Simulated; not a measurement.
The einsteinium ion Es21+, configuration [Xe] 4f14 5d10. Method: scalar-relativistic Kohn-Sham, r2SCAN, spin-polarised, spherical densities, finite nucleus; meta-GGA in the generalised Kohn-Sham scheme; Fermi nuclear charge, rms radius 5.85 fm (estimated from 0.836 A^(1/3) + 0.57 fm); computed with a radial shooting solver on a logarithmic mesh with Libxc functionals.

Normalised radial functions P(r) = r R(r), r in bohr:

```
   r/bohr * 5s, o 5p (the largest magnitude, 1.62, reaches the edge; | marks zero, & curves that meet)
0.0009887                             o  *
 0.001287                             o   *
 0.001676                             o   *
   0.0022                             o    *
 0.002865                             |o   *
 0.003731                             |o    *
 0.004858                             |o    *
 0.006326                             | o  *
 0.008303                             |  o*
  0.01081                             | * o
  0.01408                            *|     o
  0.01833                         *   |      o
  0.02387                      *      |       o
  0.03133                     *       |      o
   0.0408                      *      |    o
  0.05312                           * o
  0.06917                       o     |     *
   0.0908                   o         |          *
   0.1182                    o        |        *
    0.154                          *  o
   0.2005               *             |          o
    0.261               *             |              o
   0.3426                             |  &
   0.4461              o              |                     *
   0.5809   o                         |                          *
   0.7564        o                    |                 *
    0.985                   o         |      *
    1.293                          o  |*
    1.684                             &
    2.192                             &
```

5s: eigenvalue -875.79 eV, 4 radial nodes at r = 0.0134, 0.0563, 0.146, 0.329 bohr, <r> = 0.568 bohr, 90 % of the charge inside 0.797 bohr. 5p: eigenvalue -722.22 eV, 3 radial nodes at r = 0.0541, 0.154, 0.360 bohr, <r> = 0.632 bohr, 90 % of the charge inside 0.889 bohr.

The run behind this took 0.32 s (wall time) on one thread (processor not recorded).
